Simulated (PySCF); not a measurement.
Al(H)(Et)(OMe) (C₃H₉AlO), SMILES [O]([AlH][CH2]C)C. Atoms are numbered in the order given.

```xyz
14

Al     0.0958     0.3114     0.2776
H      0.3567     1.5250     1.2723
C     -1.0275     0.4241    -1.3160
C     -1.7203     1.7792    -1.5276
H     -1.7752    -0.3894    -1.2678
H     -0.4013     0.1713    -2.1923
H     -0.9905     2.6019    -1.6137
H     -2.3845     2.0343    -0.6847
H     -2.3368     1.7958    -2.4421
O      0.8466    -1.1776     0.6270
C      1.6963    -1.6805     1.6142
H      2.6387    -2.0454     1.1672
H      1.9577    -0.9229     2.3788
H      1.2253    -2.5340     2.1346
```
Charge 0, spin multiplicity 1.

Coordinates come from a ωB97X-D3(BJ)/def2-SVP optimisation. The values are those of a single conformer.

These are HF/def2-TZVP (PySCF) values and carry that method's errors.

ESP charges are fitted to the potential on shells at 1.4 to 2.0 van der Waals radii. Atomic charges (e):

```json
[
 {"atom": "Al1", "Mulliken": "0.70", "Löwdin": "0.30", "meta-Löwdin": "1.00", "ESP fit": "1.12", "IAO": "1.18"},
 {"atom": "H2", "Mulliken": "-0.14", "Löwdin": "-0.13", "meta-Löwdin": "-0.21", "ESP fit": "-0.36", "IAO": "-0.27"},
 {"atom": "C3", "Mulliken": "-0.44", "Löwdin": "-0.42", "meta-Löwdin": "-0.49", "ESP fit": "-0.40", "IAO": "-0.62"},
 {"atom": "C4", "Mulliken": "-0.31", "Löwdin": "-0.31", "meta-Löwdin": "-0.25", "ESP fit": "-0.03", "IAO": "-0.34"},
 {"atom": "H5", "Mulliken": "0.11", "Löwdin": "0.14", "meta-Löwdin": "0.10", "ESP fit": "0.06", "IAO": "0.12"},
 {"atom": "H6", "Mulliken": "0.11", "Löwdin": "0.14", "meta-Löwdin": "0.10", "ESP fit": "0.06", "IAO": "0.12"},
 {"atom": "H7", "Mulliken": "0.10", "Löwdin": "0.11", "meta-Löwdin": "0.08", "ESP fit": "-0.01", "IAO": "0.11"},
 {"atom": "H8", "Mulliken": "0.10", "Löwdin": "0.11", "meta-Löwdin": "0.08", "ESP fit": "0.00", "IAO": "0.11"},
 {"atom": "H9", "Mulliken": "0.11", "Löwdin": "0.10", "meta-Löwdin": "0.09", "ESP fit": "0.04", "IAO": "0.12"},
 {"atom": "O10", "Mulliken": "-0.51", "Löwdin": "0.00", "meta-Löwdin": "-0.72", "ESP fit": "-0.67", "IAO": "-0.76"},
 {"atom": "C11", "Mulliken": "-0.09", "Löwdin": "-0.33", "meta-Löwdin": "-0.01", "ESP fit": "0.06", "IAO": "-0.09"},
 {"atom": "H12", "Mulliken": "0.09", "Löwdin": "0.10", "meta-Löwdin": "0.09", "ESP fit": "0.05", "IAO": "0.11"},
 {"atom": "H13", "Mulliken": "0.09", "Löwdin": "0.09", "meta-Löwdin": "0.07", "ESP fit": "0.02", "IAO": "0.09"},
 {"atom": "H14", "Mulliken": "0.09", "Löwdin": "0.10", "meta-Löwdin": "0.09", "ESP fit": "0.05", "IAO": "0.11"}
]
```
